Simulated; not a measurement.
Geometry optimisation, RKS PBE-D4/def2-SVP.

input.yaml

```yaml
crystal:
  periodic: [false, false, false]
  atoms:
    - { symbol: C, position_ang: [0.158, 1.2145, -1.7584] }
    - { symbol: C, position_ang: [0.1123, 0.8525, -0.6356] }
    - { symbol: B, position_ang: [0.0915, 0.3414, 0.7963] }
    - { symbol: P, position_ang: [0.4417, -1.5298, 1.1697] }
    - { symbol: H, position_ang: [0.1058, 1.607, -2.7849] }
    - { symbol: H, position_ang: [0.0312, 1.1191, 1.705] }
    - { symbol: H, position_ang: [0.1086, -1.9593, -0.1839] }
    - { symbol: H, position_ang: [-0.9569, -1.7026, 1.6359] }
basis:
  gaussian: { orbitals: def2-SVP }
hamiltonian:
  xc: pbe
  dispersion: d4
relax:
  f_tol: 0.02
  max_steps: 50
```

Command:

```bash
$ dft run input.yaml --threads 1 --pin off --max-ram 2048MiB --backend cpu --events-out ev --progress --plain --runs-dir out
```

Task: Where does it end, and by what steps?

Result: It converged. After 8 steps the energy has fallen by 0.331 eV; H8 moved furthest, 0.56 Å.

```
step  energy less start (eV)  largest force component (eV/Å)  accepted
   0                  0.0000                           6.188       yes
   1                 -0.2106                           0.758       yes
   2                 -0.2737                           0.426       yes
   3                 -0.3065                           0.304       yes
   4                 -0.3205                           0.317       yes
   5                 -0.3278                           0.112       yes
   6                 -0.3293                           0.060       yes
   7                 -0.3304                           0.024       yes
   8                 -0.3306                           0.008       yes
```

```xyz
8
Properties=species:S:1:pos:R:3
C 0.221 1.366 -1.841
C 0.133 0.906 -0.700
B 0.006 0.325 0.688
P 0.390 -1.487 1.037
H 0.296 1.777 -2.839
H -0.197 1.048 1.646
H -0.174 -2.178 -0.082
H -0.582 -1.815 2.035
```

Time of the run: 22 s on 1 thread of Arm Neoverse V1, with other jobs on the host, peak memory 0.12 GiB.
